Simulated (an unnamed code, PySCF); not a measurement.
C₂H₅BO₂ (SMILES BOC(C)=O), singlet, geometry from GFN2-xTB. Base run: CASSCF(4,4)/STO-3G (PySCF).

PySCF was given this input:
```python
from pyscf import gto, scf, mcscf
import numpy

mol = gto.Mole()
mol.atom = '''
    B    -1.41458584    1.31263708    0.50433055
    H    -1.02345525    1.56153874    1.58335403
    H    -2.38283412    1.78329397    0.04717857
    O    -0.79659534    0.41330148   -0.27754603
    C     0.40071868   -0.18119655   -0.03555849
    C     0.45065990   -1.56936860   -0.60898132
    O     1.29859656    0.37486991    0.52462842
    H     1.41733722   -2.02022565   -0.40683527
    H     0.28067055   -1.51789355   -1.68236505
    H    -0.34307027   -2.17187909   -0.17240537
'''
mol.basis = 'sto-3g'
mol.verbose = 4
mol.build()

mf = scf.RHF(mol)
mf.kernel()
mc = mcscf.CASSCF(mf, 4, 4)
mc.fix_spin_(ss=0.0)
mc.kernel()
occ = numpy.linalg.eigvalsh(mc.fcisolver.make_rdm1(mc.ci, mc.ncas, mc.nelecas))[::-1]
ss = mc.fcisolver.spin_square(mc.ci, mc.ncas, mc.nelecas)[0]
print('natural occupations', occ.round(4), ' <S^2>', round(ss, 4))
```

Programs used: unnamed code, PySCF; a row that names a program was run with it.

Each row names what was changed in the base input (with any setting that the change needs).

```tsv
change	ΔE vs base (kcal/mol)	natural occupations	<S^2> of the state
base	0.000	1.98 1.91 0.09 0.02	0.00
conv_tol = 1e-5	0.000	1.98 1.91 0.09 0.02	0.00
code = unnamed; correction = SC-NEVPT2, all electrons	-107.1	-	-
orbitals = fixed (CASCI)	(withheld)	2.00 1.97 0.03 0.00	0.00
orbitals = fixed (CASCI); correction = SC-NEVPT2	-107.6	2.00 1.97 0.03 0.00	0.00
solver = newton	12.89	1.99 1.89 0.11 0.01	0.00
fix_spin_ = off	0.000	1.98 1.91 0.09 0.02	0.00
active space = 10 electrons, 9 orbitals	(withheld)	(withheld)	0.00
active space = 8 electrons, 8 orbitals	-22.93	1.98 1.98 1.98 1.91 0.10 0.02 0.02 0.02	0.00
active space = 4 electrons, 3 orbitals	(withheld)	(withheld)	0.00
code = unnamed	0.011	-	-
```

Question: Complete the blanks.

Answer: 
- orbitals = fixed (CASCI), ΔE vs base (kcal/mol): 38.38
- active space = 10 electrons, 9 orbitals, ΔE vs base (kcal/mol): -30.84
- active space = 10 electrons, 9 orbitals, natural occupations: 1.99 1.98 1.98 1.98 1.91 0.09 0.03 0.02 0.02
- active space = 4 electrons, 3 orbitals, ΔE vs base (kcal/mol): 18.72
- active space = 4 electrons, 3 orbitals, natural occupations: 2.00 1.90 0.11

Active orbitals are taken around the Fermi level unless the row says otherwise; CASSCF can end in different local minima, and two programs can end on different orbitals. State-averaged rows give the lowest state.
